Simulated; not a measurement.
HBO, SMILES `B=O` (charge 0, multiplicity 3).

Cartesian coordinates (Å):
SMILES: O=B
```xyz
3

B     -0.0640     0.5026     0.0000
O      1.0661    -0.2214     0.0000
H     -1.0021    -0.2812     0.0000
```
Charge 0, spin multiplicity 3.

Frozen-core energies in 6-31g from the program at a geometry from B3LYP-D3(BJ)/def2-TZVP; the HF reference has <S^2> = 2.00 and the T1 diagnostic is 0.037.

```json
[
 {"level": "HF", "energy (Ha)": "-99.99846", "error against full CI (mHa)": "149.77"},
 {"level": "MP2", "energy (Ha)": "-100.12223", "error against full CI (mHa)": "25.99"},
 {"level": "CCSD", "energy (Ha)": "-100.14285", "error against full CI (mHa)": "5.37"},
 {"level": "CCSD(T)", "energy (Ha)": "-100.14666", "error against full CI (mHa)": "1.57"},
 {"level": "CCSDT", "energy (Ha)": "-100.14794", "error against full CI (mHa)": "0.29"},
 {"level": "CCSDT(Q)", "energy (Ha)": "-100.14827", "error against full CI (mHa)": "-0.05"},
 {"level": "full CI", "energy (Ha)": "-100.14823", "error against full CI (mHa)": "0.00"}
]
```
